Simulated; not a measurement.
Reactions of `OC(O)[O][GeH3]`.

Calculated with an electronic-structure code (gas phase, PBE0-D4/def2-TZVP geometries, no zero-point term in ΔE). CCSD(T)/CBS adds triple-zeta CCSD(T) − MP2 to the extrapolated MP2 energy (def2 sets, frozen cores). This one scheme is used for every species. DFT in def2-TZVPP. For Ge outer-core shells are correlated without core-valence functions, which leaves a few kJ/mol of doubt a bond. Scalar relativity is left out up to krypton. Each species was taken in one conformer, which may not be the lowest.

```
                                                            reaction  CCSD(T)/CBS(def2) (kJ/mol)
         `OC(O)[O][GeH3]` + `O[SiH3]` → `[SiH3][O][GeH3]` + `OC(O)O`                          -9
      `OC(O)[O][GeH3]` + `[SH][GeH3]` → `[GeH3][S][GeH3]` + `OC(O)O`                         -25
`OC(O)[O][GeH3]` + `[OH][GeH2][F]` → `[F][GeH2][O][GeH3]` + `OC(O)O`                           ?
                    `OC(O)[O][GeH3]` + NH₃ → `NC(O)O` + `[OH][GeH3]`                           ?
                    `OC(O)[O][GeH3]` + H₂O → `OC(O)O` + `[OH][GeH3]`                          11
               `OC(O)[O][GeH3]` + CH₃NH₂ → `N[CH2][GeH3]` + `OC(O)O`                          48
      `OC(O)[O][GeH3]` + `[OH][GeH3]` → `[GeH3][O][GeH3]` + `OC(O)O`                          -5
                   `OC(O)[O][GeH3]` + `BO` → `B[O][GeH3]` + `OC(O)O`                           5
```

Q: Fill in the missing values. (Best estimate.)

A: The calculation gave: `OC(O)[O][GeH3]` + `[OH][GeH2][F]` → `[F][GeH2][O][GeH3]` + `OC(O)O`: -6.5 kJ/mol; `OC(O)[O][GeH3]` + NH₃ → `NC(O)O` + `[OH][GeH3]`: +8.6 kJ/mol.

Largest T1 diagnostic: 0.014, for `BO`.

Wall-clock times of runs on species here (3 to 11 atoms): PBE0-D4/def2-TZVPP single point (17 runs), 0.2 to 4.2 s each; PBE0-D4/def2-TZVP vibrational analysis (15 runs), 0.8 s to 2 min each. They ran on 2 to 4 threads of various AMD EPYC, Arm Neoverse and Intel Xeon processors (where recorded). Some hosts were shared with other jobs. The program was a development build.
